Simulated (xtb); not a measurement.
xtb input:

```bash
xtb mol.xyz --gfn 1 --opt tight --chrg 0 --uhf 0
```
mol.xyz:
```
8

C     -1.37308769    -0.06811380     0.02920816
C      0.09606742    -0.07983599     0.33989687
F      0.74318640    -0.99023898    -0.45604089
F      0.64842335     1.14679341     0.07269520
H     -1.80041479    -1.05106094     0.22648490
H     -1.52042358     0.18509716    -1.02061993
H     -1.87675641     0.67054356     0.65243748
H      0.33522867    -0.32587093     1.37717858
```

Problem. Predict the final energy.

Solution. -16.68248 Eh (GFN1-xTB).
